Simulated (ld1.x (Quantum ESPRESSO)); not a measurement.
Building the TM potential for selenium (PBE, scalar-relativistic).

The input file (ld1.x (Quantum ESPRESSO) 7.5):

```
&input
   title='Se', zed=34., rel=1, dft='PBE', iswitch=3,
   config='[Ar] 3d10 4s2 4p2',
   nld=3, rlderiv=1.75, eminld=-8.0, emaxld=5.0, deld=0.04
 /
 &inputp
   pseudotype=2, tm=.true., lloc=0,
   nlcc=.false.,
   file_pseudopw='Se.UPF', file_wfcaegen='ae.wfc', file_wfcncgen='nc.wfc', file_beta='beta', file_chi='chi'
 /
3
4P  2  1   2.00   0.00  1.20  1.20  0.0
3D  3  2  10.00   0.00  1.15  1.15  0.0
4S  1  0   2.00   0.00  1.60  1.60  0.0
 &test
   configts(1)='3d10 4s2 4p2'
 /
```

Command:

```bash
ld1.x < Se.in > Se.out
```

Resulting log (shortened: banner, matrices, multipoles, cross overlaps and the repeated all-electron block are left out):

```
Program LD1 v.7.5
     --------------------------- All-electron run ----------------------------

     Se
     scalar relativistic calculation

     atomic number is 34.00
     dft =PBE   lsd =0 sic =0 latt =0  beta=0.20 tr2=1.0E-14
     Exchange-correlation= PBE
                           (   1   4   3   4   0   0   0)
     mesh =1211 r(mesh) =  99.34906 a.u. xmin = -7.00 dx = 0.01250
     1 Ry =  13.60569312 eV, c = 137.03599908

     n l     nl                  e(Ry)          e(Ha)          e(eV)
     1 0     1S 1( 2.00)      -920.8126      -460.4063    -12528.2931
     2 0     2S 1( 2.00)      -119.8100       -59.9050     -1630.0983
     2 1     2P 1( 6.00)      -105.5841       -52.7921     -1436.5453
     3 0     3S 1( 2.00)       -17.3650        -8.6825      -236.2625
     3 1     3P 1( 6.00)       -12.9154        -6.4577      -175.7232
     3 2     3D 1(10.00)        -5.5723        -2.7862       -75.8155
     4 0     4S 1( 2.00)        -2.7661        -1.3830       -37.6347
     4 1     4P 1( 2.00)        -1.8715        -0.9358       -25.4636

     final scf error:  3.9E-15 reached in  22 iterations

     Etot =   -4857.638255 Ry,   -2428.819128 Ha,  -66091.535400 eV

     Ekin =    4957.022770 Ry,    2478.511385 Ha,   67443.730618 eV
     Encl =  -11658.492863 Ry,   -5829.246432 Ha, -158621.876171 eV
     Eh   =    2018.166096 Ry,    1009.083048 Ha,   27458.548576 eV
     Exc  =    -174.334259 Ry,     -87.167129 Ha,   -2371.938424 eV

     normalization and overlap integrals

     s(1S/1S) =  1.000000  <r> =   0.0441  <r2> =    0.0026  r(max) =   0.0287
     s(2S/2S) =  1.000000  <r> =   0.1959  <r2> =    0.0453  r(max) =   0.1651
     s(2P/2P) =  1.000000  <r> =   0.1711  <r2> =    0.0359  r(max) =   0.1318
     s(3S/3S) =  1.000000  <r> =   0.5739  <r2> =    0.3792  r(max) =   0.5021
     s(3P/3P) =  1.000000  <r> =   0.5893  <r2> =    0.4074  r(max) =   0.5021
     s(3D/3D) =  1.000000  <r> =   0.6285  <r2> =    0.4931  r(max) =   0.4544
     s(4S/4S) =  1.000000  <r> =   1.6916  <r2> =    3.2504  r(max) =   1.4713
     s(4P/4P) =  1.000000  <r> =   1.9879  <r2> =    4.5275  r(max) =   1.6882

     ------------------------ End of All-electron run ------------------------

     --------------------- Generating NC pseudopotential ---------------------

      Generating local pot.: lloc=0, matching radius rcloc =   1.6000

      Wfc   4P  rcut= 1.190  Using Troullier-Martins method

      Wfc   3D  rcut= 1.160  Using Troullier-Martins method

     ------------------- End of pseudopotential generation -------------------

     Computing logarithmic derivative in   1.74178
     Computing logarithmic derivative in   1.74178
     Computing the partial wave expansion
       no projector for channel:   0
     R is outside the sphere for l=    1 j= 0.00
     R is outside the sphere for l=    2 j= 0.00

     ---------------------- Testing the pseudopotential ----------------------

     Se
     scalar relativistic calculation

     atomic number is 34.00   valence charge is 16.00
     dft =PBE   lsd =0 sic =0 latt =0  beta=0.20 tr2=1.0E-14
     mesh =1211 r(mesh) =  99.34906 xmin = -7.00 dx = 0.01250

     n l     nl             e AE (Ry)        e PS (Ry)    De AE-PS (Ry)
     3 2     3D   1(10.00)       -5.57233       -5.57235        0.00001
     1 0     4S   1( 2.00)       -2.76610       -2.76611        0.00001
     2 1     4P   1( 2.00)       -1.87154       -1.87151       -0.00003

     eps = 8.3E-15  iter = 11

     Etot =   -4857.638255 Ry,   -2428.819128 Ha,  -66091.535400 eV
     Etotps =  -250.545925 Ry,    -125.272963 Ha,   -3408.850973 eV

     Ekin =     284.441573 Ry,     142.220786 Ha,    3870.024752 eV
     Encl =    -353.554129 Ry,    -176.777064 Ha,   -4810.348975 eV
     Ehrt =     193.383331 Ry,      96.691666 Ha,    2631.114262 eV
     Ecxc =     -26.330617 Ry,     -13.165308 Ha,    -358.246290 eV
     Epseu=    -348.486084 Ry,    -174.243042 Ha,   -4741.394721 eV

     ---------------------- End of pseudopotential test ----------------------
```

Note: ghost state, extra bound levels that the all-electron valence spectrum of the same l lacks: p at -63.5 eV. A true bound ghost makes a file unfit for plane-wave use.

Generation and configuration tests took about 1.2 s on one core of a shared server CPU.
